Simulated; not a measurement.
Reactions of C2H7BSe, SMILES `B[Se]CC`.

Gas-phase electronic energies from the program, PBE0-D4/def2-TZVP geometries. CCSD(T)/CBS adds triple-zeta CCSD(T) − MP2 to the extrapolated MP2 energy (def2 sets, frozen cores). This one scheme is used for every species. Double bonds are as drawn, so ΔE can hold a change between cis and trans. DFT in def2-TZVPP. No spin–orbit coupling; open shells (•) take unrestricted orbitals. def2 core potentials past Kr. For Se, Sn outer-core shells are correlated without core-valence functions, which leaves a few kJ/mol of doubt a bond. Scalar relativity is left out up to krypton. One conformer a species, not always the lowest.

| reaction | r2SCAN-D4 (kJ/mol) | HF/CBS(def2) (kJ/mol) | ωB97X-V (kJ/mol) | PBE-D4 (kJ/mol) | CCSD(T)/CBS(def2) (kJ/mol) |
| --- | --- | --- | --- | --- | --- |
| `B[Se]CC` + `C=C/C(F)=C\F` → `CC[Se]BF` + `C=C/C=C\F` | -209 | -219 | -207 | -202 | -215 |
| `B[Se]CC` → `[BH2]`• + `CC[Se]`• | 434 | 304 | 440 | 451 | 451 |
| `B[Se]CC` + `BF` → `CC[Se]BF` + BH₃ | 25 | 20 | 23 | 29 | 27 |
| `B[Se]CC` → `CCB[SeH]` | -37 | -40 | -36 | -34 | -33 |
| `B[Se]CC` + `CC(O)[SeH]` → `B[Se]C(C)O` + `CC[SeH]` | -15 | -11 | -11 | -15 | -11 |
| `B[Se]CC` + `C[B]([SiH3])[SnH3]` → `CC[Se]C` + `B[B]([SiH3])[SnH3]` | 107 | 118 | 111 | 104 | 113 |
| `B[Se]CC` → `BC(C)[SeH]` | 105 | 90 | 96 | 107 | 103 |
| `B[Se]CC` + `C=O` → `B[Se]C=O` + ethane | -53 | -31 | -37 | -52 | -34 |
| `B[Se]CC` + `N[SiH2][SiH2]Cl` → `B[Se][SiH2]Cl` + `CC[SiH2]N` | -88 | -99 | -87 | -77 | -91 |
| `B[Se]CC` + `BN(C)CC` → `BCN(B)C` + `CC[Se]C` | 111 | 94 | 103 | 111 | 110 |

Largest T1 diagnostic: 0.016, for `B[Se]C=O`.

Wall times of runs on species here (3 to 15 atoms): PBE-D4/def2-TZVPP single point (24 runs), 0.4 to 12 s each; r2SCAN-D4/def2-TZVPP single point (24 runs), 0.7 to 20 s each; PBE0-D4/def2-TZVP relaxation (24 runs), 1.9 s to 4 min each; CCSD(T)/def2-TZVPP single point (24 runs), 0.8 s to 14 min each. They ran on 2 to 4 threads of various AMD EPYC, Arm Neoverse and Intel Xeon processors (where recorded). Some hosts were shared, so the times are rough. The program was a development build.
